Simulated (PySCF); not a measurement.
def2 core potentials replace the inner electrons of Sn.

B3LYP has the VWN-RPA correlation part, as in Gaussian. 

Z-matrix (Å, degrees):
```
Sn
O 1 1.9847
O 1 1.9849 2 104.60
Sn 3 1.9850 1 118.43 2 -54.94
O 4 1.9847 3 104.61 1 54.93
O 1 1.9850 2 104.63 3 -109.78
Sn 6 1.9849 1 118.44 2 54.86
O 7 1.9847 6 104.64 1 -54.85
O 7 1.9850 8 104.65 5 -24.77
Sn 5 1.9850 4 118.50 3 -54.86
C 10 2.1179 5 114.00 4 179.95
H 11 1.0976 10 108.88 5 60.19
H 11 1.0976 12 110.06 10 -119.27
H 11 1.0976 12 110.06 13 -121.47
C 7 2.1183 8 113.93 10 -179.99
H 15 1.0976 7 108.75 8 -120.22
H 15 1.0976 16 110.20 7 119.11
H 15 1.0976 16 110.20 17 121.83
C 1 2.1184 2 113.96 10 -179.99
H 19 1.0977 1 108.69 2 122.62
H 19 1.0977 20 110.21 1 119.09
H 19 1.0977 20 110.20 21 121.84
C 4 2.1185 5 113.96 10 -179.95
H 23 1.0978 4 108.72 5 -6.66
H 23 1.0979 24 110.21 4 119.04
H 23 1.0979 24 110.20 25 121.84
```
Charge 0, multiplicity 1.

Task: Give the total energy, HOMO and LUMO at the level B3LYP-D3(BJ)/def2-SVP // PBE0-D3(BJ)/def2-SVP (PySCF 2.14.0).

Result: 
```
Item                 Result
------------  -------------
total energy  -1468.2529 Ha
HOMO               -7.35 eV
LUMO               -1.52 eV
```
